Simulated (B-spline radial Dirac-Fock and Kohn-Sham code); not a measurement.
Calculated with a radial finite-basis atomic code, using multi-electron Dirac-Fock with separately optimised hole states, Breit and Lamb-shift corrections added in first order. Free atoms and ions in their tabulated ground configurations, energies from the vacuum level.

Q: Order these levels by binding energy, lowest first.
A. Bh⁴⁺ 2p3/2
B. Ba²⁺ 1s
C. No²⁺ 2p3/2
D. Am⁴⁺ 2p3/2
E. Rn⁷⁺ 2p1/2
F. Sg⁴⁺ 2p3/2

A: E (17428.4 eV), D (18562.0 eV), C (21870.3 eV), F (23967.0 eV), A (24501.0 eV), B (37460.4 eV).

Q: Order these levels by binding energy, lowest first.
A. Ir²⁺ 3p3/2
B. Db²⁺ 4d3/2
C. Ge³⁺ 2p1/2
D. Eu³⁺ 3p3/2
E. Sm³⁺ 3d5/2
F. Ac⁷⁺ 4s

A: E (1120.1 eV), C (1294.7 eV), B (1314.8 eV), F (1366.3 eV), D (1524.0 eV), A (2586.3 eV).

Q: Order these levels by binding energy, lowest first.
A. Pd⁷⁺ 3s
B. Hs⁶⁺ 5s
C. Sg³⁺ 5s
D. Es⁴⁺ 4d5/2
E. Hf⁷⁺ 4s
F. Hg⁺ 4p3/2

A: F (598.3 eV), C (637.9 eV), E (661.0 eV), B (744.8 eV), A (810.3 eV), D (1027.1 eV).

Q: Order these levels by binding energy, lowest first.
A. Fm 4d3/2
B. Sn 3s
C. Pm⁶⁺ 3d3/2
D. Se⁺ 2p3/2
E. Pm²⁺ 3s
F. Ac⁵⁺ 4s

A: B (895.7 eV), A (1075.4 eV), C (1151.6 eV), F (1335.3 eV), D (1455.1 eV), E (1671.4 eV).

Q: Order these levels by binding energy, lowest first.
A. Os⁵⁺ 5p1/2
B. Th⁷⁺ 6s
C. Ti³⁺ 3p3/2
D. Gd⁷⁺ 5p
E. P 2p3/2
F. Br⁴⁺ 4p

A: F (58.32 eV), C (79.25 eV), D (118.9 eV), B (124.4 eV), A (129.9 eV), E (138.2 eV).
